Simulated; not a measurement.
Reactions of `ClCCCl`.

Computed with an electronic-structure code on PBE0-D4/def2-TZVP structures; ΔE is electronic, products minus reactants. CCSD(T)/CBS adds triple-zeta CCSD(T) − MP2 to the extrapolated MP2 energy (def2 sets, frozen cores). Small cases extrapolate CCSD(T) itself. Functionals use def2-TZVPP. Triplets are unrestricted, without spin–orbit coupling. def2 core potentials past Kr. For I outer-core shells are correlated without core-valence functions, which leaves a few kJ/mol of doubt a bond. One conformer a species, not always the lowest. Close contacts that the SMILES don't draw, and that count in the energies: Cl···Al 2.70 Å in `[NH2][AlH][CH2]Cl`; Cl···B 2.18 Å in `[AlH2][BH]CCl`.

| reaction | ωB97X-V (kJ/mol) | MP2/CBS(def2) (kJ/mol) | CCSD(T)/CBS(def2) (kJ/mol) |
| --- | --- | --- | --- |
| `ClCCCl` → `CC(Cl)Cl` | 3 | -1 | 2 |
| `ClCCCl` + `[NH2][AlH2]` → `[NH2][AlH][CH2]Cl` + `CCl` | -24 | -25 | -26 |
| `ClCCCl` + `[BH2][AlH2]` → `[AlH2][BH]CCl` + `CCl` | -35 | -42 | -38 |
| `ClCCCl` + `CC[SiH3]` → `CC([SiH3])CCl` + `CCl` | 4 | 2 | 3 |
| `ClCCCl` + `OCF` → `FCOCCCl` + HCl | 11 | 21 | 15 |
| `ClCCCl` + HI → `ClCCI` + HCl | -14 | -30 | -25 |
| `ClCCCl` → `ClCCl` + `[CH2]` (triplet) | 465 | 469 | 455 |
| `ClCCCl` + HCl → `ClCCl` + `CCl` | 43 | 47 | 47 |
| `ClCCCl` + H–F → `FCCCl` + HCl | 15 | 39 | 28 |
| `ClCCCl` + H₂ → `CCCl` + HCl | -82 | -77 | -82 |

Largest T1 diagnostic: 0.012, for `[AlH2][BH]CCl`.

Extrapolated directly: `ClCCCl` → `ClCCl` + `[CH2]` (triplet); `ClCCCl` + HCl → `ClCCl` + `CCl`; `ClCCCl` + H–F → `FCCCl` + HCl.

Wall times of runs on species here (2 to 14 atoms): PBE0-D4/def2-TZVPP single point (20 runs), 0.05 to 5 s each; PBE0-D4/def2-TZVP vibrational analysis (16 runs), 0.15 s to 2.7 min each. They ran on 2 to 4 threads of various AMD EPYC, Arm Neoverse and Intel Xeon processors (where recorded). Some hosts were shared with other jobs. The program was a development build.
